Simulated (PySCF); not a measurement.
Computed properties of Ga(Cl)(Me)(OH) (CH4ClGaO), SMILES [CH3][Ga]([OH])[Cl]

CH4ClGaO, SMILES [OH][Ga]([Cl])[CH3]. The structure is a stationary point at TPSSh-D3(BJ)/def2-SVP. The structure was generated by enumeration; whether it is a known compound was not checked. Other conformers were not sampled. All values are computed for the isolated molecule unless a solvent is named; none is compared with measurement here.

**Structure.** All 18 harmonic modes at TPSSh-D3(BJ)/def2-SVP (PySCF) are real, so it is a minimum. With heavy atoms numbered as in [Ga:1]([Cl:2])([CH3:3])[OH:7], the shortest bond between them is Ga1–O7 at 1.785 Å and the longest Ga1–Cl2 at 2.172 Å.

**Vibrations.** The strongest infrared lines (harmonic, unscaled, degenerate partners summed) lie at 819 cm⁻¹ (131 km/mol, H 88 %), 401 cm⁻¹ (119 km/mol, H 90 %, O 9 %), 709 cm⁻¹ (91 km/mol, O 74 %, Ga 19 %). The softest mode is at 37 cm⁻¹ and the zero-point energy is 31.7 kcal/mol.

**Electronic structure.** r2SCAN/def2-TZVP (PySCF) places the frontier levels at -7.57 and -1.13 eV, a gap of 6.44 eV, and gives a dipole moment of 1.40 D and a mean polarisability of 54.7 bohr³. PBE/def2-TZVP (PySCF) at the same geometry gives -7.22 and -1.40 eV, so its gap is 0.62 eV narrower. An orbital gap is neither the optical nor the fundamental gap.

**Excitations.** TDA-B3LYP/def2-SVPD (PySCF) has S1 at 6.36 eV (195 nm, f = 0.002, dark); the most intense of the 10 singlets computed lies at 7.46 eV (f = 0.26). T1 (TDA) is at 5.94 eV, 0.42 eV under S1. TDA-PBE/def2-SVPD (PySCF) puts S1 at 5.88 eV. No vertical singlet excitation falls in the visible range (under 3.1 eV).

**NMR.** GIAO shifts at HF/pcSseg-1 (PySCF) (non-relativistic, atoms alike by connectivity averaged): ¹³C at -8.7 ppm against TMS; ¹H from 0.6 to 2.5 ppm against TMS. Without spin–orbit terms, shifts of atoms bonded to Cl or Br come out too high.
